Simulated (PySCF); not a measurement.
# Correlation energy of Te- (tellurium, charge -1)

[Kr] 4d10 5s2 5p5, 2P determinant. Calculation: PySCF 2.14, in aug-cc-pwCVTZ-DK3 with one added diffuse shell each of s, p, d, f type (11s10p8d5f1g, 125 functions); scalar relativity by spin-free X2C-1e. Frozen: [Kr] 4d10; 7 electrons correlated.

```tsv
level	correlation energy (mhartree)
CCSD	-135.49
(T)	-6.07
CCSD(T)	-141.56
```

Diagnostics: T1 = 0.0098, D1 = 0.0256, largest double amplitude 0.026.

Cost of the coupled-cluster step: 34 s of wall time on 2 threads of Neoverse-V1 (shared host), for 7 correlated electrons.
